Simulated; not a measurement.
The numbers below are computed, except where a source is named.
All-electron atom: Ra9+ in [Xe] 4f14 5d10 6s1. Code: a radial shooting solver on a logarithmic mesh with Libxc functionals. Model: Dirac Kohn-Sham, LDA (Slater exchange, Perdew-Wang correlation), spin-unpolarised, spherical densities, finite nucleus; Fermi nuclear charge, rms radius 5.7211 fm.

Normalised radial functions P(r) = r R(r) (large component), r in bohr:

r,5d5/2
0.0008769,0.0000
0.00116,0.0000
0.001547,0.0000
0.002064,0.0001
0.002731,0.0002
0.003642,0.0005
0.004858,0.0010
0.006479,0.0023
0.008573,0.0049
0.01143,0.0104
0.01525,0.0218
0.02018,0.0430
0.02691,0.0826
0.0359,0.1488
0.04788,0.2460
0.06335,0.3572
0.08449,0.4401
0.1127,0.4003
0.1491,0.1624
0.1989,-0.2548
0.2652,-0.6026
0.3538,-0.5393
0.4681,0.0124
0.6243,0.7558
0.8327,1.1626
1.102,1.0300
1.469,0.5877
1.96,0.2066
2.614,0.0395
3.459,0.0037
4.613,0.0001

5d5/2: eigenvalue -177.75 eV, 2 radial nodes at r = 0.168, 0.466 bohr, <r> = 0.980 bohr, 90 % of the charge inside 1.42 bohr.

Cost: the run behind this needed 0.17 s of wall time on one thread (processor not recorded).
